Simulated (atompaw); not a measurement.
# How hard is this Mg PAW (atompaw) potential?

magnesium (Mg), PAW, made with atompaw 4.2.0.5 (PBE, scalar-relativistic). Core [He], reference 2s2 2p6 3s2 3p0. Waves: 2s (bound); 3s (bound); 2p (bound); 3p (bound, empty); 3d channel at -0.05 Ry. Local part: bessel scheme, radius 1.20 bohr. Core correction: smooth core density matched at 1.10 bohr. Augmentation charge: sinc compensation charge, radius 1.15 bohr; PAW radius 1.50 bohr; waves and projectors: bloechl.

The pseudo-atom Hamiltonian at the reference potential is diagonalised in spherical Bessel functions j_l(qr) that vanish at 20 bohr, with q² up to the cutoff. All-electron valence levels (Ry): 2s -5.8685, 3s -0.3458, 2p -3.4261, 3p -0.0977.

Task: How do the lowest levels (Ry) of each channel move with the cutoff, and are there ghosts?

Result:

```
cutoff (Ry)     s #1     s #2    s #3     p #1     p #2    p #3    d #1    f #1  Σ f·Δε (mRy)
          8  -4.9626  -0.2571  0.0128  -1.6414  -0.0344  0.0662  0.0530  0.1079       12697.2
         12  -5.4466  -0.2924  0.0081  -2.4000  -0.0534  0.0579  0.0530  0.1079        7107.0
         18  -5.7277  -0.3217  0.0044  -2.9804  -0.0691  0.0525  0.0530  0.1079        3003.8
         21  -5.7826  -0.3296  0.0035  -3.1155  -0.0738  0.0511  0.0530  0.1079        2067.7
         30  -5.8475  -0.3410  0.0021  -3.3303  -0.0848  0.0481  0.0530  0.1079         626.4
         40  -5.8656  -0.3451  0.0016  -3.3954  -0.0914  0.0464  0.0530  0.1079         191.0
         50  -5.8681  -0.3457  0.0015  -3.4180  -0.0954  0.0454  0.0530  0.1079          49.5
         60  -5.8684  -0.3458  0.0015  -3.4236  -0.0969  0.0450  0.0530  0.1079          15.0
         70  -5.8685  -0.3458  0.0015  -3.4253  -0.0975  0.0449  0.0530  0.1079           4.4
         90  -5.8685  -0.3458  0.0015  -3.4260  -0.0977  0.0449  0.0530  0.1079           0.5
        110  -5.8685  -0.3458  0.0015  -3.4260  -0.0977  0.0449  0.0530  0.1079           0.1
        400  -5.8685  -0.3458  0.0015  -3.4261  -0.0977  0.0448  0.0530  0.1079           0.0
```

Result: no extra level below or beside the all-electron valence levels (s, p, d, f tested); 10 mRy is reached at 70 Ry and 1 mRy at 90 Ry.

Timing: the atompaw run behind this took 2.2 s of wall time on one thread (processor not recorded).
